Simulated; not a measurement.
Charge is removed step by step from the 6d down level of neutral roentgenium, starting from [Rn] 5f14 6d(up 5, down 5) 7s1. Calculated with a radial shooting solver on a logarithmic mesh with Libxc functionals: scalar-relativistic Kohn-Sham, PBEsol, spin-polarised, spherical densities, point nucleus; open shells are filled with parallel spins first (spin-orbit coupling, left out, can overturn this in heavy ions).

removed (e),E - E(0) (eV),eigenvalue (eV),E minus straight line (eV)
0,0.000,-6.153,0.000
0.25,1.817,-8.394,-0.878
0.5,4.205,-10.726,-1.185
0.75,7.186,-13.141,-0.899
1,10.781,-15.631,0.000

Removing the whole electron costs 10.781 eV by Delta-SCF, against 6.153 eV from minus the eigenvalue at the starting occupation. Slater's transition state (half an electron removed) gives 10.726 eV. Integrating minus the eigenvalue over the occupation (Janak's theorem) gives 10.781 eV. In this scalar-relativistic scheme the density is built from large components alone, so the theorem holds only approximately. The mean slope of the eigenvalue, de/dn, is 9.48 eV per electron.

Timing: 5 timed runs behind this needed 0.44 to 0.46 s of wall time each (median 0.44 s), on one thread (processor not recorded).
